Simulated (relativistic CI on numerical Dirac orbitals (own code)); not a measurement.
Radial parameters of Ac³³⁺

Calculated at this level of theory: Dirac-Coulomb-Breit CI, KLI orbitals optimised for each configuration, QED by a radiative potential, unscaled Slater integrals (own radial code, finite nucleus).

Slater integrals F^k, G^k are unscaled and averaged over j, outside the closed core [Ar] 3d10; ζ comes from projecting the Hamiltonian with its Breit term on Σ l·s of the shell.

- 4s2 4p6 4d10 4f10: F^2(4f,4f) = 303220, F^4(4f,4f) = 197310, F^6(4f,4f) = 144170, ζ(4f) = 22835 cm⁻¹; <r>(4f) = 0.3445, <r^2>(4f) = 0.1363 (bohr units).
- 4s2 4p6 4d10 4f9 5s: F^2(4f,4f) = 305780, F^4(4f,4f) = 199080, F^6(4f,4f) = 145500, ζ(4f) = 23265, G^3(4f,5s) = 42609 cm⁻¹; <r>(4f) = 0.342, <r^2>(4f) = 0.1344, <r>(5s) = 0.6164, <r^2>(5s) = 0.4237 (bohr units).
- 4s2 4p6 4d9 4f11: ζ(4d) = 124430, F^2(4f,4f) = 302790, F^4(4f,4f) = 197010, F^6(4f,4f) = 143950, F^2(4d,4f) = 278570, F^4(4d,4f) = 181110, G^1(4d,4f) = 296640, G^3(4d,4f) = 200650, G^5(4d,4f) = 146220, ζ(4f) = 22672 cm⁻¹; <r>(4d) = 0.3589, <r^2>(4d) = 0.1476, <r>(4f) = 0.3449, <r^2>(4f) = 0.1367 (bohr units).

Averages of the first 10 configurations, taken without configuration mixing, which lowers the lowest level and can move excited configurations by several eV; other configurations of the list can lie among them:

```json
{"Configuration": "4s2 4p6 4d10 4f10", "Parity": "even", "States": "1001", "Average energy above the lowest level (eV)": "29.3"}
{"Configuration": "4s2 4p6 4d10 4f9 5s", "Parity": "odd", "States": "4004", "Average energy above the lowest level (eV)": "223.5"}
{"Configuration": "4s2 4p6 4d9 4f11", "Parity": "odd", "States": "3640", "Average energy above the lowest level (eV)": "367.9"}
{"Configuration": "4s2 4p6 4d10 4f8 5s2", "Parity": "even", "States": "3003", "Average energy above the lowest level (eV)": "430.5"}
{"Configuration": "4s2 4p6 4d8 4f12", "Parity": "even", "States": "4095", "Average energy above the lowest level (eV)": "709.3"}
{"Configuration": "4s2 4p5 4d10 4f11", "Parity": "even", "States": "2184", "Average energy above the lowest level (eV)": "707.5"}
{"Configuration": "4s 4p6 4d10 4f11", "Parity": "odd", "States": "728", "Average energy above the lowest level (eV)": "997.3"}
{"Configuration": "4s2 4p4 4d10 4f12", "Parity": "even", "States": "1365", "Average energy above the lowest level (eV)": "1386.2"}
{"Configuration": "4s2 4p6 4d10 4f9 6s", "Parity": "odd", "States": "4004", "Average energy above the lowest level (eV)": "663.4"}
{"Configuration": "4p6 4d10 4f12", "Parity": "even", "States": "91", "Average energy above the lowest level (eV)": "1968.4"}
```

Run time: the calculation behind this took 1.7 s of wall time on one thread (processor not recorded).
